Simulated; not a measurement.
Isolated molecules relaxed with PBE0-D4/def2-TZVP; ΔE leaves out vibrations. CCSD(T)/CBS adds triple-zeta CCSD(T) − MP2 to the extrapolated MP2 energy (def2 sets, frozen cores). This one scheme is used for every species. Functionals use def2-TZVPP. B3LYP here is the variant with VWN-RPA as its local correlation; programs differ in this. One conformer a species, not always the lowest.

`N[SiH2][SiH](F)[SiH3]` + `C[SiH2]O` → `C[SiH2]O[SiH2]N` + `F[SiH2][SiH3]`  (cleavage of the Si–Si bond)

CCSD(T)/CBS gives -1.44 eV.

**Question.** Another level gave -1.43 eV. Which?
A. PBE0-D4/def2-TZVPP
B. B3LYP/def2-TZVPP
C. CCSD/def2-TZVPP
D. HF/def2-TZVPP

**Answer.** B. B3LYP -1.43, CCSD/def2-TZVPP -1.50, PBE0-D4 -1.25, HF/def2-TZVPP -1.73 eV.

Largest T1 diagnostic among the species: 0.013.

In def2-TZVPP, CCSD(T) changes the Hartree–Fock value by +0.27 eV (the triples alone add +0.04 eV) and MP2 changes it by +0.20 eV. From PBE to PBE0 (25 % exact exchange), in def2-TZVPP and without D4, ΔE moves by −0.11 eV.

CCSD(T)/CBS has its own doubt, a few kJ/mol and more with outer-core shells, so smaller differences from it don't rank the levels.

Wall times of runs on species here (8 to 14 atoms): PBE0-D4/def2-TZVPP single point (4 runs), 1.9 to 5.5 s each; CCSD(T)/def2-TZVPP single point (4 runs), 13 s to 12 min each. They ran on 2 to 4 threads of Arm Neoverse V1 or Arm Neoverse V2 (where recorded). Some hosts were shared, so the times are rough. The program was a development build.
